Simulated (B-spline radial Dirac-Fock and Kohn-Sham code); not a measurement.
Calculated with a B-spline atomic structure program, using independent-particle radiative and Coulomb Auger rates from relativistic LDA hole-state orbitals, with Dirac-Fock energies. Free neutral atoms.

Q: Order these holes by natural width, smallest first.
A. Tm M4 (3d3/2)
B. Ho M4 (3d3/2)
C. Sc L2 (2p1/2)
D. Cr L3 (2p3/2)
E. Bh L3 (2p3/2)

A: C (0.234 eV), D (0.332 eV), B (1.95 eV), A (2.37 eV), E (12.7 eV).
